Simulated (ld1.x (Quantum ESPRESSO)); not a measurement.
LDA (PZ) PAW dataset for No (Z = 102), scalar-relativistic all-electron reference.

No, PAW, made with ld1.x (Quantum ESPRESSO) 7.5 (LDA (PZ), scalar-relativistic). Core [Rn], reference 5f13 6d0 7s0 7p0 (charge +3). Waves: 7s (bound, empty): rcut 2.00, rcutus 2.70 bohr; 7s channel at 0.6 Ry: rcut 2.00, rcutus 2.70 bohr; 7p (bound, empty): rcut 2.10, rcutus 2.90 bohr; 7p channel at 0.05 Ry: rcut 2.10, rcutus 2.90 bohr; 6d (bound, empty): rcut 2.15, rcutus 2.40 bohr; 6d channel at -0.35 Ry: rcut 2.15, rcutus 2.40 bohr; 5f (bound): rcut 0.95, rcutus 1.05 bohr; 5f channel at -2.35 Ry: rcut 0.95, rcutus 1.05 bohr. Local part: all-electron potential smoothed inside 1.40 bohr (lloc = -1). Core correction: a·sin(br)/r model core, default radius (ld1.x builds one for every PAW set, though the input has nlcc=.false.). Augmentation charge: PSQ, radius 1.05 bohr.

All-electron outer shells of the reference configuration (LDA (PZ), scalar-relativistic, ld1.x):

```json
{"shell": "6s", "level (eV)": "-94.87", "outermost node (bohr)": "0.64", "outermost maximum (bohr)": "1.09"}
{"shell": "6p", "level (eV)": "-54.99", "outermost node (bohr)": "0.73", "outermost maximum (bohr)": "1.33"}
{"shell": "5f", "level (eV)": "-36.95", "outermost node (bohr)": "0.36", "outermost maximum (bohr)": "0.78"}
{"shell": "7s", "level (eV)": "-25.36", "outermost node (bohr)": "1.41", "outermost maximum (bohr)": "2.59"}
{"shell": "6d", "level (eV)": "-23.92", "outermost node (bohr)": "0.87", "outermost maximum (bohr)": "1.89"}
{"shell": "7p", "level (eV)": "-17.22", "outermost node (bohr)": "1.78", "outermost maximum (bohr)": "3.32"}
```

Task: Does this generation succeed?

Result: No. ld1.x (Quantum ESPRESSO) 7.5 stopped with "find_q: problem finding q": no Bessel wave vectors were found for the pseudised augmentation function at its matching radius.

Cost: the calculation behind this lasted 0.28 s of wall time on one thread (processor not recorded).
